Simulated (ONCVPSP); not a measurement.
## Building the ONCV potential for Cm (LDA (Perdew-Zunger), scalar-relativistic).

| Property | Result |
| --- | --- |
| Element | Cm (Z = 96) |
| Generator | ONCVPSP 4.0.1 |
| Type | optimised norm-conserving Vanderbilt (ONCV) |
| Functional | LDA (Perdew-Zunger) |
| Relativity | scalar-relativistic |
| Frozen core | [Xe] 4f14 5d10 |
| Valence charge | 18 |
| Reference configuration | 5f7 6s2 6p6 6d1 7s2 |
| Partial waves | 6s+7s: rc 2.55 bohr, ncon 4, nbas 7, qcut 4 1/bohr, 3 projectors, debl 3.6 Ha; 6p: rc 1.75 bohr, ncon 5, nbas 10, qcut 4.1 1/bohr, 2 projectors, debl 0.6 Ha; 6d: rc 2.95 bohr, ncon 3, nbas 6, qcut 3.5 1/bohr, 1 projector; 5f: rc 1.15 bohr, ncon 3, nbas 6, qcut 8.3 1/bohr, 2 projectors, debl 3.2 Ha |
| Local potential | polynomial inside 0.90 bohr (lpopt 5, dvloc0 3 Ha) |
| Core correction | Teter function fitted to the true core (icmod 2), fcfact 0.46 |

In the p channel the program set the typed energies aside and used -0.959, 0.250 Ha.

Poles of the logarithmic derivatives, all-electron (AE) and pseudo (PS). Narrow ghost or core levels that the grid stepped over were put in at their known energies. s: poles at -2.0, 2.0 (AE) and -2.0, 2.0 (PS) Ha. p: poles at 1.0 (AE) and 1.0 (PS) Ha. d: poles at 0.4, 3.3 (AE) and -2.8, 0.4, 3.2 (PS) Ha. f: poles at 3.0 (AE) and 3.0 (PS) Ha. Test radii: s 2.59, p 1.78, d 3.00, f 1.16 bohr.

* Ghost test: ghosts flagged at negative energy: s at -237.3 eV, p at -151.6 eV, d at -74.8 eV, f at -2213.4 eV; no localised positive-energy state flagged; a true bound ghost makes a file unfit for plane-wave use
* Configuration tests: 1 of 4 tests not solved or not reliable
* rms error of d²Exc/dni dnj: 5.22 mHa without and 1.34 mHa with the model core

Timing: the ONCVPSP run behind this took 7.9 s on one thread (processor not recorded).
